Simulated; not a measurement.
`C[O][SnH]([SH])[Cl]` + `O[SiH3]` → `C[O][SnH]([Cl])[O][SiH3]` + H₂S  (ligand exchange at the Sn–S bond)

Gas-phase electronic energies from the program, PBE0-D4/def2-TZVP geometries. CBS: MP2 limit from def2 TZ/QZ plus the TZ coupled-cluster correction, frozen cores. This one scheme is used for every species. DFT in def2-TZVPP. Elements past krypton have def2 core potentials. For Sn outer-core shells are correlated without core-valence functions, which leaves a few kJ/mol of doubt a bond. Each species was taken in one conformer, which may not be the lowest.

(1) Is it downhill or uphill in electronic energy at CCSD(T)/CBS, and by how much? (Best estimate.)

(2) What do these levels give: PBE0-D4, ωB97X-V, PBE, r2SCAN, PBE0, MP2/def2-TZVPP? (An estimate is asked.)

Largest T1 diagnostic among the species: 0.013.

Results:

(1) The calculation gave: Uphill: ΔE = +0.18 eV.

(2) Computed: PBE0-D4 0.30, ωB97X-V 0.18, PBE 0.34, r2SCAN 0.26, PBE0 0.33, MP2/def2-TZVPP 0.21 eV.

The D4 term adds −0.05 eV with B3LYP and −0.03 eV with PBE0; it sums over pairs of atoms, weighted by their polarisabilities, and B3LYP, whose exchange is more repulsive, gets the larger term.

B3LYP here is the variant with VWN-RPA as its local correlation; programs differ in this.

Wall-clock times of runs on species here (3 to 13 atoms): PBE0-D4/def2-TZVPP single point (4 runs), 0.25 to 8 s each on 2 to 4 threads, plus one NVIDIA H100 GPU for one of the runs; PBE0-D4/def2-TZVP vibrational analysis (3 runs), 2.9 s to 2.4 min each on 2 to 4 threads. The processor was AMD EPYC 7R13 (where recorded). Some hosts and some GPUs were shared, so the times are rough. The program was a development build.
